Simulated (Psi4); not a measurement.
C₄H₃O (SMILES [c]1ccco1), doublet, geometry from GFN2-xTB, atoms displaced at random by about 0.1 Å a coordinate. Base run: B3LYP/STO-3G run with Psi4.

The Psi4 input:
```
memory 2 GB

molecule {
0 2
O    -0.10724266    0.08742914    1.20112783
C     0.03035374    1.20848957    0.50460498
C    -0.11621176   -1.11246733    0.40307456
C     0.09760651    0.72725384   -0.93899020
C     0.12006553   -0.66343933   -1.00555417
H    -0.01115435   -2.01994488    0.73505764
H     0.05211744    1.37292830   -1.70598697
H    -0.06741955   -1.34565514   -1.85926799
}

set {
  basis sto-3g
  reference uks
}

optimize('b3lyp')
print_variables()
```

Variants of this job, named by their change:

```tsv
change	ΔE vs base (kcal/mol)	optimiser steps	core-seconds (rough)
base	0.000	10	50
g_convergence = gau_tight	0.000	12	70
step_type = nr	0.000	11	60
hess_update = bofill	0.000	13	60
g_convergence = nwchem_loose	0.000	10	50
g_convergence = gau	0.000	10	60
g_convergence = gau_loose	0.002	9	50
```

Open shells are given as the SCF converged; they aren't shown to be the lowest states, and a large step between rows can be another state.
